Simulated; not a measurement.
Reactions of CH$_{7}$ClGeSi, SMILES `[CH3][GeH2][SiH2]Cl`.

Isolated molecules relaxed with PBE0-D4/def2-TZVP; ΔE leaves out vibrations. CCSD(T)/CBS adds triple-zeta CCSD(T) − MP2 to the extrapolated MP2 energy (def2 sets, frozen cores). This one scheme is used for every species. DFT in def2-TZVPP. B3LYP here is the variant with VWN-RPA as its local correlation; programs differ in this. def2 core potentials past Kr. For Ga, Ge, W outer-core shells are correlated without core-valence functions, which leaves a few kJ/mol of doubt a bond. Scalar relativity is left out up to krypton. One conformer a species, not always the lowest.

| reaction | PBE-D4 (eV) | B3LYP-D4 (eV) |
| --- | --- | --- |
| `[CH3][GeH2][SiH2]Cl` + `CS[SiH2]O` → `O[SiH2]S[SiH2]Cl` + `[CH3][GeH2][CH3]` | -0.89 | -0.95 |
| `[CH3][GeH2][SiH2]Cl` + `[NH2][Ga]([Cl])[Cl]` → `[NH2][GeH2][SiH2]Cl` + `[CH3][Ga]([Cl])[Cl]` | 0.30 | 0.31 |
| `[CH3][GeH2][SiH2]Cl` + H–F → `[F][GeH2][SiH2]Cl` + CH₄ | -0.66 | -0.76 |
| `[CH3][GeH2][SiH2]Cl` + `C=N` → `C=[N][GeH2][CH3]` + `[SiH3]Cl` | 0.24 | 0.13 |
| `[CH3][GeH2][SiH2]Cl` → `[CH3][GeH2][Cl]` + `[SiH2]` | 2.85 | 2.68 |
| `[CH3][GeH2][SiH2]Cl` + `NC#CO` → `COC#CN` + `Cl[SiH2][GeH3]` | 0.71 | 0.67 |
| `[CH3][GeH2][SiH2]Cl` + `[OH][W]([F])(=[S])=[S]` → `C[O][W]([F])(=[S])=[S]` + `Cl[SiH2][GeH3]` | 0.67 | 0.62 |
| `[CH3][GeH2][SiH2]Cl` + PH₃ → `[CH3][GeH2][SiH2]P` + HCl | 0.62 | 0.74 |
| `[CH3][GeH2][SiH2]Cl` + H₂ → `Cl[SiH2][GeH3]` + CH₄ | -0.39 | -0.43 |
| `[CH3][GeH2][SiH2]Cl` + `[SiH3][CH2][AlH][Cl]` → `[CH3][GeH2][AlH][Cl]` + `[SiH3]C[SiH2]Cl` | -0.05 | -0.05 |

Question: Give the CCSD(T)/CBS values in the same order. (Best estimate.)

Answer: The calculation gave: -1.02, 0.36, -0.59, 0.12, 2.75, 0.76, 0.73, 0.71, -0.38, -0.07 eV.

Largest T1 diagnostic: 0.022, for `[OH][W]([F])(=[S])=[S]`.

Wall-clock times of runs on species here (2 to 13 atoms): PBE-D4/def2-TZVPP single point (27 runs), 0.1 to 17 s each on 2 to 8 threads; B3LYP-D4/def2-TZVPP single point (27 runs), 0.1 to 34 s each on 2 to 8 threads; PBE0-D4/def2-TZVP relaxation (27 runs), 0.15 s to 2 min each on 2 to 8 threads, plus one NVIDIA H100 GPU for one of the runs; PBE0-D4/def2-TZVP vibrational analysis (21 runs), 0.15 s to 5.2 min each on 2 to 8 threads. They ran on various AMD EPYC, Arm Neoverse and Intel Xeon processors (where recorded). Some hosts and some GPUs were shared with other jobs. The program was a development build.
